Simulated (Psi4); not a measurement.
calcium atom (Ca), singlet.

Here is a job for Psi4.
```
memory 2 GB

molecule mol {
0 1
  Ca    0.000000    0.000000    0.000000
}

set basis def2-tzvpd
set reference rks

energy('cam-b3lyp')
print_variables()
```

Task: What does this run give for the total energy and number of basis functions?

Result: 
| Property | Value |
|---|---|
| total energy | -677.5843 Eh |
| number of basis functions | 36 |
